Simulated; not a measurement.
Reactions of AlClH$_{2}$S$_{2}$, SMILES `[SH][Al]([SH])[Cl]`.

Isolated molecules relaxed with PBE0-D4/def2-TZVP; ΔE leaves out vibrations. CCSD(T)/CBS adds triple-zeta CCSD(T) − MP2 to the extrapolated MP2 energy (def2 sets, frozen cores). This one scheme is used for every species. Functionals use def2-TZVPP. B3LYP here is the variant with VWN-RPA as its local correlation; programs differ in this. Each species was taken in one conformer, which may not be the lowest.

```tsv
reaction	B2PLYP (eV)	B3LYP-D4 (eV)	ωB97M-V (eV)	HF/CBS(def2) (eV)
`[SH][Al]([SH])[Cl]` + `FC[SiH2]F` → `[F][Al]([SH])[Cl]` + `F[SiH2]CS`	-1.32	-1.27	-1.29	-1.28
`[SH][Al]([SH])[Cl]` + H₂S → `[SH][Al]([SH])[SH]` + HCl	0.56	0.54	0.55	0.65
`[SH][Al]([SH])[Cl]` + `N[Si]N` → `[NH2][Al]([SH])[SH]` + `N[Si]Cl`	0.29	0.28	0.29	0.36
`[SH][Al]([SH])[Cl]` + `C[Si]F` → `[CH3][Al]([SH])[Cl]` + `F[Si]S`	-0.08	-0.10	-0.08	0.04
`[SH][Al]([SH])[Cl]` + `O[SiH](F)[SiH2]S` → `[SH][Al]([SH])[SH]` + `O[SiH](F)[SiH2]Cl`	0.19	0.20	0.20	0.16
```

**Question.** Give the CCSD(T)/CBS values in the same order. (Best estimate.)

**Answer.** Computed: -1.37, 0.53, 0.31, -0.03, 0.19 eV.

Largest T1 diagnostic: 0.015, for `F[Si]S`.

Wall-clock times of runs on species here (2 to 10 atoms): PBE0-D4/def2-TZVPP single point (15 runs), 0.2 to 4.2 s each; PBE0-D4/def2-TZVP vibrational analysis (14 runs), 1.5 s to 2.8 min each. They ran on 2 to 4 threads of various AMD EPYC, Arm Neoverse and Intel Xeon processors (where recorded). Some hosts were shared, so the times are rough. The program was a development build.
